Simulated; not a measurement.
Results of a calculation; reference values are marked as such.
Question: These are the eigenvalues of the occupied orbitals of an atom or ion with whole-number occupations (eV). Code: a radial shooting solver on a logarithmic mesh with Libxc functionals. Model: scalar-relativistic Kohn-Sham, LDA (Slater exchange, VWN5 correlation), spin-polarised, spherical densities, finite nucleus; Fermi nuclear charge, rms radius of each element as measured or else 0.836 A^(1/3) + 0.57 fm.

1s up: -147080.4
1s down: -147078.5
2s up: -32077.10
2s down: -32075.92
2p up: -26693.34
2p down: -26691.79
3s up: -11448.41
3s down: -11446.67
3p up: -9959.667
3p down: -9957.687
3d up: -8883.415
3d down: -8881.644
4s up: -5670.564
4s down: -5662.183
4p up: -5110.025

Which element is it, and in what charge state? The configuration may be excited. Open shells, if any, are filled with parallel spins first.

Answer: Z = 100, fermium, charge +69: Fm69+ in [Ar] 3d10 4s2 4p1. The list shows which subshells hold electrons but not how many an open one holds; the 1s level, -5405.1 hartree, gives Z - s = 104.0 by -(Z - s)^2/2, which with screening and relativity narrows Z to a few neighbours, and the depths of the outer levels then fix element, charge and occupations together.

The run behind this took 0.16 s of wall time on one thread (processor not recorded).
